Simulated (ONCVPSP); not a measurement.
**Se: ONCV pseudisation with PBE, scalar-relativistic reference atom.**

The input file (ONCVPSP 4.0.1):

```
# ATOM AND REFERENCE CONFIGURATION
# atsym  z   nc   nv     iexc    psfile
  Se 34.00    5    3        4      upf
#
#   n    l    f
    1    0    2.00
    2    0    2.00
    2    1    6.00
    3    0    2.00
    3    1    6.00
    3    2   10.00
    4    0    2.00
    4    1    2.50
#
# PSEUDOPOTENTIAL AND OPTIMIZATION
# lmax
    2
#
#   l,   rc,      ep,       ncon, nbas, qcut
    0    1.35    0.00    4    8    5.70
    1    1.85    0.00    4    8    5.20
    2    0.70    0.00    4    9   26.90
#
# LOCAL POTENTIAL
# lloc, lpopt,  rc(5),   dvloc0
    4    5    0.65    0.00
#
# VANDERBILT-KLEINMAN-BYLANDER PROJECTORs
# l, nproj, debl
    0    2    0.40
    1    1    2.40
    2    2    0.80
#
# MODEL CORE CHARGE
# icmod, fcfact, rcfact
    2    0.30    1.20
#
# LOG DERIVATIVE ANALYSIS
# epsh1, epsh2, depsh
   -4.00    5.00    0.02
#
# OUTPUT GRID
# rlmax, drl
    6.00    0.01
#
# TEST CONFIGURATIONS
# ncnf
    4
# nvcnf
#   n    l    f
    3
    3    2   10.00
    4    0    2.00
    4    1    4.00
#
    3
    3    2   10.00
    4    0    2.00
    4    1    3.00
#
    3
    3    2   10.00
    4    0    2.00
    4    1    2.00
#
    3
    3    2    9.00
    4    0    2.00
    4    1    4.00
#
```

Command:

```bash
oncvpsp.x < Se.dat > Se.out
```

Resulting log (shortened: citation, most of the input echo, consistency checks and plot data are left out):

```
ONCVPSP  (Optimized Norm-Conservinng Vanderbilt PSeudopotential)
scalar-relativistic version 4.0.1

#   n    l    f        energy (Ha)
    1    0    2.00    -4.6016839E+02
    2    0    2.00    -5.9670677E+01
    2    1    6.00    -5.2557288E+01
    3    0    2.00    -8.4502852E+00
    3    1    6.00    -6.2256057E+00
    3    2   10.00    -2.5548113E+00
    4    0    2.00    -1.1803314E+00
    4    1    2.50    -7.4637340E-01

Reference configufation results
  iterations    20
  all-electron total energy (Ha)   -2.42923725D+03

Begin loop to  construct optimized pseudo wave functions
and semi-local pseudopoentials for all angular momenta

WARNING wellstate: negative energy specified for n= 5 l=  0
WARNING scattering state with energy  0.25000000
WARNING will be used for the first projector

   Wellstate for l =  0  n =  5
     eigenvalue =   0.2500
     asymptotic potential =   0.7500
     half-point radius =  2.6998

Calculating optimized projector #   1

 for l=   0

    Fraction of norm inside rc  0.283203
    Optimizing pswf for qcut=   5.72 a_B^-1,  ecut=  16.33 Ha
    Residual kinetic energy error=  1.76D-04 Ha
 ERROR pspot:  first pseudo wave function has node,          program will stop
 ERROR pspot: try changing psp parameters for this l
```

The run stopped because the optimised pseudo-wave of the first projector has a node, so the radial equation cannot be inverted for a potential.

The run took about 0.2 s on one core of a shared server CPU.
